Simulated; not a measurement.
Reaction (ligand exchange at the In–C bond): `OC[CH2][InH2]` + CH₃SH → `C[S][InH2]` + `CCO`

Gas-phase electronic energies from the program, PBE0-D4/def2-TZVP geometries. CCSD(T)/CBS is the MP2 limit (def2-TZVPP, def2-QZVPP) plus CCSD(T) − MP2 in def2-TZVPP, frozen cores. This one scheme is used for every species. Functionals use def2-TZVPP. Elements past krypton have def2 core potentials. For In outer-core shells are correlated without core-valence functions, which leaves a few kJ/mol of doubt a bond. One conformer a species, not always the lowest. Close contacts that the SMILES don't draw, and that count in the energies: In···O 2.48 Å in `OC[CH2][InH2]`.

`OC[CH2][InH2]`:

Cartesian coordinates in Å:
```
O 1.286 0.231 -0.600
C 0.876 -0.260 0.713
C -0.620 -0.122 0.867
In -1.094 0.033 -1.271
H 1.546 1.153 -0.522
H 1.465 0.266 1.471
H 1.180 -1.307 0.722
H -0.906 0.787 1.400
H -1.064 -0.978 1.374
H -1.203 -1.397 -2.231
H -1.466 1.594 -1.922
```

CH₃SH:

Cartesian coordinates in Å:
```
C 0.370 -0.182 0.267
S -1.194 0.684 0.010
H 0.311 -1.219 -0.060
H 0.553 -0.166 1.341
H 1.195 0.325 -0.233
H -1.236 0.558 -1.325
```

`C[S][InH2]`:

Z-matrix (Å, degrees):
```
C
S 1 1.820
H 1 1.090 2 112.0
H 1 1.090 2 108.9 3 120.6
H 1 1.090 2 108.9 3 -120.6
In 2 2.375 1 103.3 3 -0.6
H 6 1.718 2 113.6 1 0.1
H 6 1.710 2 116.4 1 -180.0
```

`CCO`:

Z-matrix (Å, degrees):
```
C
C 1 1.513
H 1 1.092 2 110.6
H 1 1.093 2 110.8 3 120.4
H 1 1.095 2 111.1 3 -120.1
O 2 1.413 1 112.9 3 56.8
H 2 1.099 1 110.2 3 -178.8
H 2 1.093 1 110.3 3 -60.9
H 6 0.961 2 108.2 1 58.8
```

**Question.** Is it downhill or uphill in electronic energy at CCSD(T)/CBS, and by how much? (Best estimate.)

**Answer.** The calculation gave: Downhill: ΔE = -93.0 kJ/mol.

**Question.** What do these levels give: PBE-D4, revPBE-D4, BLYP-D4, r2SCAN-D4, r2SCANh-D4, r2SCAN0-D4, revPBE, BLYP, PBE0, CAM-B3LYP, LC-ωPBE, MP2/CBS(def2)? (Best estimate.)

**Answer.** The calculation gave: PBE-D4 -102.0, revPBE-D4 -101.6, BLYP-D4 -103.1, r2SCAN-D4 -101.4, r2SCANh-D4 -101.8, r2SCAN0-D4 -102.5, revPBE -107.2, BLYP -107.2, PBE0 -104.2, CAM-B3LYP -100.2, LC-ωPBE -95.8, MP2/CBS(def2) -93.8 kJ/mol.

**Question.** What do rigid-rotor, harmonic-oscillator terms from PBE0-D4/def2-TZVP frequencies (298.15 K, 1 bar) make of the CCSD(T)/CBS value? (Estimate.)

**Answer.** The calculation gave: ΔZPE = +8.1 kJ/mol, ΔH = -84.4 kJ/mol, ΔS = 15 J/(mol·K), ΔG = -88.8 kJ/mol. Modes under 50 cm⁻¹ make the entropy rough.

Largest T1 diagnostic among the species: 0.014.

In def2-TZVPP, CCSD(T) changes the Hartree–Fock value by +21.8 kJ/mol (the triples alone add +1.5 kJ/mol) and MP2 changes it by +21.0 kJ/mol. Leaving LDA and LC-ωPBE aside and taking each functional with its dispersion term where it has one, the values, not all of them listed here, spread over 11.9 kJ/mol, from BHLYP-D4 to ωB97M-V. LDA lies +9.2 kJ/mol from PBE without D4.

Wall-clock times of runs on species here (6 to 11 atoms): revPBE-D4/def2-TZVPP single point (4 runs), 0.3 to 4.1 s each; PBE0-D4/def2-TZVPP single point (4 runs), 0.35 to 6 s each; r2SCAN-D4/def2-TZVPP single point (4 runs), 0.65 to 10 s each; B97M-V/def2-TZVPP single point (4 runs), 0.9 to 21 s each; MP2/def2-QZVPP single point (3 runs), 15 to 32 s each; PBE0-D4/def2-TZVP vibrational analysis (4 runs), 7.5 s to 3.7 min each. They ran on 2 to 4 threads of Arm Neoverse V2 or Intel Xeon 6975P-C (where recorded). Some hosts were shared, so the times are rough. The program was a development build.
